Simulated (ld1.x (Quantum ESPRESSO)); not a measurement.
Values are calculated unless marked as measured or tabulated.
# Hardness and transferability of assorted potentials

Generated with ld1.x 7.5 (TM, RRKJ, ultrasoft, PAW), atompaw 4.2 or ONCVPSP 4.0.1. The cutoff is in Ry: for ld1.x and atompaw files where the sum of valence levels is converged to 10 mRy in a Bessel basis, for ONCV files where the hardest occupied wave has 1 mHa per electron of residual kinetic energy. The error is the largest all-electron minus pseudo excitation energy over each file’s own four to seven test configurations (ionisations up to +4, promotions, holes and added fractions of an electron), all of which were solved. The labels leave out finer settings (local radius, basis sizes, second energies), which also bear on the numbers. Spin-polarised tests are not counted. The rows are a selection from randomly drawn settings: files with unsolved tests, undetermined cutoffs or missed reference levels are left out.

A true bound ghost makes a file unfit for plane-wave use even where its test errors are small: the radial tests pick states by their node count and pass the ghost by.

```csv
element,potential,cutoff (Ry),largest error (meV),bound ghosts
Ti,"TM, revPBE, fully relativistic, rc 2.05/3.35/2.60 (spd), local s, core correction no, reference 3d2 4s2 4p0",35,+414,none
Fe,"TM, PBE, scalar-relativistic, rc 1.65/3.35/1.70 (spd), local s, core correction no, reference 3d6 4s2 4p0",90,-982,p
Kr,"TM, LDA (PZ), fully relativistic, rc 1.30/1.55 (sp), local s, core correction no, reference 4s2 4p6",50,+172,none
Ra,"TM, PBE, scalar-relativistic, rc 3.85/2.30/4.20 (spd), local s, core correction yes, reference 6p6 6d0.5 7s1.5 7p0",30,-370,none
```

Task: Fill in the row for Co: TM semilocal, PBEsol, scalar-relativistic, rc 2.55/3.10/1.05 (spd), local d, core correction no, reference 3d7 4s2 4p0.

Result: cutoff 180 Ry, largest error -504 meV, bound ghosts: none.

Task: Fill in the row for B: PAW, PBE, non-relativistic, rc 1.50/3.20/2.40 (spd), local smoothed, core correction yes, reference 2s1 2p0.

Result: cutoff 6 Ry, largest error +46 meV, bound ghosts: none.

Timing: 6 timed runs behind this took 0.86 to 2.1 s of wall time each (median 1.5 s), on one thread (processor not recorded).
